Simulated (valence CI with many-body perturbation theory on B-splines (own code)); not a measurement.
# Hs26+: calculated level list

Method: configuration interaction combined with many-body perturbation theory (CI+MBPT): four valence electrons over a frozen Dirac-Fock core [Xe] 4f14 5d10, a basis of 8 s, 8 p, 9 d, 9 f, 6 g, 3 h, 2 i functions for each j, with the one-electron correlation potential Σ1 (screened to all orders), the two-electron term Σ2, the three-electron term Σ3, Breit, model QED; selected single and double excitations, second order for the rest, scaled by the run's own slope (own B-spline code, finite nucleus).

No measured spectrum was set against this ion. As an estimate, large intervals hold to a few tenths of a per cent, small ones and those within an open d or f shell to about a per cent. Core correlation moves these levels by up to 13000 cm⁻¹, and in measured spectra 5 to 20 % of such shifts remained as error; rates that hang on mixing are uncertain with them. The start configuration was taken from a lighter ion of the sequence.

Levels 1 to 45 of 64, with energies above the lowest level, (5f5/2^3 6s) J=4. "Leading %" is the weight of the configuration and term that name the level; weights of strongly mixed levels are sums over their largest components and can fall short. In the jj column 3d3/2^4 stands for four electrons in 3d with j = 3/2.

| No. | Configuration | Term | J | E (cm⁻¹) | Leading % | Second component | Leading jj |
| --- | --- | --- | --- | --- | --- | --- | --- |
| 1 | 5f³6s | ⁵I° | 4 | 0.0 | 70 | 26 % 5f³6s ³H° | 5f5/2^3 6s (92 %) |
| 2 | 5f³6s | ⁵I° | 5 | 11328 | 41 | 22 % 5f³6s ³I° | 5f5/2^3 6s (90 %) |
| 3 | 5f²6s² | ³H | 4 | 11727 | 76 | 16 % 5f²6s² ¹G | 5f5/2^2 6s^2 (93 %) |
| 4 | 5f²6s² | ³F | 2 | 25768 | 68 | 24 % 5f²6s² ¹D | 5f5/2^2 6s^2 (91 %) |
| 5 | 5f³6s | ⁵F° | 1 | 26709 | 47 | 39 % 5f³6s ³D° | 5f5/2^3 6s (91 %) |
| 6 | 5f³6s | ³D° | 2 | 31485 | 29 | 27 % 5f³6s ⁵F° | 5f5/2^3 6s (91 %) |
| 7 | 5f⁴ | ⁵I | 4 | 35503 | 48 | 32 % 5f⁴ ³H | 5f5/2^4 (84 %) |
| 8 | 5f³6s | ⁵G° | 2 | 41108 | 58 | 27 % 5f³6s ³F° | 5f5/2^3 6s (88 %) |
| 9 | 5f³6s | ⁵G° | 3 | 47812 | 30 | 21 % 5f³6s ³F° | 5f5/2^3 6s (85 %) |
| 10 | 5f³6s | ⁵I° | 6 | 49337 | 76 | 11 % 5f³6s ³I° | 5f5/2^2 5f7/2 6s (93 %) |
| 11 | 5f³6s | ⁵I° | 5 | 52666 | 51 | 20 % 5f³6s ³I° | 5f5/2^2 5f7/2 6s (87 %) |
| 12 | 5f⁴ | ³F | 2 | 54425 | 35 | 17 % 5f⁴ ³D | 5f5/2^4 (92 %) |
| 13 | 5f²6s² | ³H | 5 | 61435 | 90 | 5 % 5f⁴ ⁵I | 5f5/2 5f7/2 6s^2 (90 %) |
| 14 | 5f²6s² | ³P | 0 | 61990 | 67 | 19 % 5f²6s² ¹S | 5f5/2^2 6s^2 (83 %) |
| 15 | 5f³6s | ³G° | 4 | 63367 | 33 | 19 % 5f³6s ³H° | 5f5/2^2 5f7/2 6s (93 %) |
| 16 | 5f³6s | ⁵F° | 2 | 66096 | 39 | 31 % 5f³6s ⁵S° | 5f5/2^2 5f7/2 6s (95 %) |
| 17 | 5f³6s | ⁵F° | 3 | 67024 | 51 | 22 % 5f³6s ⁵G° | 5f5/2^2 5f7/2 6s (96 %) |
| 18 | 5f³6s | ³I° | 5 | 68703 | 42 | 26 % 5f³6s ³G° | 5f5/2^2 5f7/2 6s (99 %) |
| 19 | 5f³6s | ⁵I° | 7 | 69782 | 54 | 30 % 5f³6s ³K° | 5f5/2^2 5f7/2 6s (78 %) |
| 20 | 5f²6s² | ³F | 3 | 69876 | 95 |  | 5f5/2 5f7/2 6s^2 (95 %) |
| 21 | 5f²6s² | ¹G | 4 | 69932 | 41 | 38 % 5f²6s² ³F | 5f5/2 5f7/2 6s^2 (94 %) |
| 22 | 5f⁴ | ⁵I | 5 | 73191 | 71 | 18 % 5f⁴ ³H | 5f5/2^3 5f7/2 (85 %) |
| 23 | 5f³6s | ⁵F° | 1 | 77081 | 31 | 20 % 5f³6s ⁵D° | 5f5/2^2 5f7/2 6s (92 %) |
| 24 | 5f³6s | ³K° | 6 | 77361 | 57 | 33 % 5f³6s ³I° | 5f5/2^2 5f7/2 6s (96 %) |
| 25 | 5f³6s | ⁵F° | 4 | 77914 | 40 | 23 % 5f³6s ¹G° | 5f5/2^2 5f7/2 6s (87 %) |
| 26 | 5f³6s | ³F° | 2 | 78849 | 27 | 22 % 5f³6s ⁵S° | 5f5/2^2 5f7/2 6s (89 %) |
| 27 | 5f³6s | ³G° | 3 | 81066 | 43 | 12 % 5f³6s ³D° | 5f5/2^2 5f7/2 6s (91 %) |
| 28 | 5f³6s | ⁵G° | 4 | 81584 | 58 | 14 % 5f³6s ³G° | 5f5/2^2 5f7/2 6s (91 %) |
| 29 | 5f³6s | ³K° | 8 | 83292 | 44 | 29 % 5f³6s ⁵I° | 5f5/2^2 5f7/2 6s (79 %) |
| 30 | 5f⁴ | ⁵I | 4 | 85209 | 29 | 22 % 5f⁴ ³G | 5f5/2^3 5f7/2 (85 %) |
| 31 | 5f³6s | ⁵D° | 0 | 86153 | 68 | 32 % 5f³6s ³P° | 5f5/2^2 5f7/2 6s (100 %) |
| 32 | 5f²6s² | ¹I | 6 | 86323 | 31 | 28 % 5f²6s² ³H | 5f5/2 5f7/2 6s^2 (51 %) |
| 33 | 5f³6s | ⁵G° | 3 | 87001 | 23 | 21 % 5f³6s ³G° | 5f5/2^2 5f7/2 6s (90 %) |
| 34 | 5f⁴ | ⁵F | 1 | 87110 | 64 | 31 % 5f⁴ ³D | 5f5/2^3 5f7/2 (97 %) |
| 35 | 5f²6s² | ³P | 2 | 89008 | 42 | 25 % 5f²6s² ¹D | 5f5/2 5f7/2 6s^2 (82 %) |
| 36 | 5f⁴ | ⁵I | 6 | 89954 | 28 | 24 % 5f⁴ ³K | 5f5/2^3 5f7/2 (51 %) |
| 37 | 5f³6s | ⁵D° | 2 | 90531 | 45 | 28 % 5f³6s ³F° | 5f5/2^2 5f7/2 6s (98 %) |
| 38 | 5f³6s | ³L° | 7 | 90818 | 50 | 26 % 5f³6s ¹K° | 5f5/2^2 5f7/2 6s (96 %) |
| 39 | 5f³6s | ⁵D° | 1 | 92381 | 41 | 22 % 5f³6s ¹P° | 5f5/2^2 5f7/2 6s (98 %) |
| 40 | 5f³6s | ³H° | 6 | 93317 | 40 | 25 % 5f³6s ⁵G° | 5f5/2^2 5f7/2 6s (88 %) |
| 41 | 5f³6s | ³H° | 5 | 93378 | 30 | 25 % 5f³6s ⁵G° | 5f5/2^2 5f7/2 6s (82 %) |
| 42 | 5f⁴ | ³K | 7 | 93581 | 36 | 33 % 5f⁴ ³L | 5f5/2^3 5f7/2 (91 %) |
| 43 | 5f⁴ | ³G | 3 | 93714 | 43 | 24 % 5f⁴ ⁵F | 5f5/2^3 5f7/2 (96 %) |
| 44 | 5f⁴ | ⁵G | 2 | 94313 | 41 | 16 % 5f⁴ ⁵F | 5f5/2^3 5f7/2 (94 %) |
| 45 | 5f⁴ | ³P | 0 | 96465 | 47 | 34 % 5f⁴ ⁵D | 5f5/2^4 (80 %) |

Where two levels of one J and parity lie close, their mixing, g and order are uncertain.

The ionisation energy to 5f³ ⁴I°9/2 of the next ion comes out as 660.96 eV. All 64 levels together are meant to be complete up to 124920 cm⁻¹.

Cost: the run behind this took 6.8 min of wall time on one thread of Intel Xeon at 2.3 GHz. The host was shared with other jobs, which can slow a run.
